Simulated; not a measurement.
A run for the program: U-CCSD(T)/cc-pVDZ on BH6N (SMILES B.N), a point of a bond scan (R = 2.114 Å).

Input:
```yaml
crystal:
  periodic: [false, false, false]
  atoms:
    - {symbol: B, position_ang: [0.24110658, 0.71646625, 0.54143343]}
    - {symbol: H, position_ang: [1.67509939, -0.07090303, 1.88088145]}
    - {symbol: H, position_ang: [0.69017431, 1.54276761, -0.21704457]}
    - {symbol: H, position_ang: [-0.78508878, 1.06009332, 1.07861883]}
    - {symbol: N, position_ang: [-0.18885986, -0.56121119, -0.42410721]}
    - {symbol: H, position_ang: [-0.58238584, -1.31760815, 0.12826495]}
    - {symbol: H, position_ang: [0.61665346, -0.92530833, -0.92480236]}
    - {symbol: H, position_ang: [-0.88339810, -0.28033829, -1.11028583]}
basis:
  gaussian:
    orbitals: cc-pVDZ
correlation: {method: ccsd_t, electrons: outside_noble_gas}
scf: {omitted_lower_state_checks: [cluster_reference]}
magnetization: {spin_polarized: true, initial_magnetization: 0}
```

The log:

```
WARN dft: RAYON_NUM_THREADS=1 ignored (pool sized by the plan → 1); use --threads N
Functional definition: HF
these checks for a lower state are left out or cut short: cluster_reference
integrals: 0.04 GiB planned
521 factors; integrals over basis functions are off by at most 1.6e-3 eV
mean field: 0.11 GiB planned
mean field evaluation 1: about -2244.0708 eV, gradient 1.5e1 eV
mean field evaluation 2: about -2244.1380 eV, gradient 1.5e1 eV
mean field evaluation 4: about -2245.5795 eV, gradient 1.8e0 eV
mean field evaluation 8: about -2245.6008 eV, gradient 5.5e-4 eV
mean field evaluation 16: about -2245.6411 eV, gradient 4.0e-2 eV
mean field evaluation 32: about -2245.6411 eV, gradient 4.2e-5 eV
mean field -2245.64107226 eV, -82.5257872554 hartree, gradient 3.5e-6 eV, S^2 0.227081; 4 other end points of the search recorded, 0 dependent functions left out
2 core orbitals not correlated
reference -2245.64107226 eV, -82.5257872554 hartree; 7, 7 occupied and 49, 49 virtual orbitals, 521 factors
second order -7.89499564 eV of doubles, -0.00000000 eV of singles
coupled cluster: 0.17 GiB planned
cycle   1  -8.61723350 eV  change   -7.2e-1 eV  update   7.9e-2
cycle   2  -8.99496922 eV  change   -3.8e-1 eV  update   4.6e-2
cycle   3  -9.12412157 eV  change   -1.3e-1 eV  update   3.4e-2
cycle   4  -9.20121515 eV  change   -7.7e-2 eV  update   2.2e-2
cycle   5  -9.21428331 eV  change   -1.3e-2 eV  update   8.2e-3
cycle   6  -9.22070654 eV  change   -6.4e-3 eV  update   2.3e-3
cycle   7  -9.22193297 eV  change   -1.2e-3 eV  update   8.1e-4
cycle   8  -9.22176730 eV  change    1.7e-4 eV  update   2.8e-4
cycle   9  -9.22177644 eV  change   -9.1e-6 eV  update   9.3e-5
cycle  10  -9.22184887 eV  change   -7.2e-5 eV  update   2.4e-5
cycle  11  -9.22184174 eV  change    7.1e-6 eV  update   8.4e-6
coupled cluster: 0.17 GiB planned
perturbative correction -0.24198069 eV, -0.0088926263 hartree
Total energy: -2255.10489469 eV, -82.8735763150 hartree
Checks for a lower state left out: cluster_reference
```

The calculation finished and met its thresholds. Its determinant has ⟨S²⟩ = 0.23, a mixture of spin states.

Cost: about 2.5 core-seconds (a rough figure).
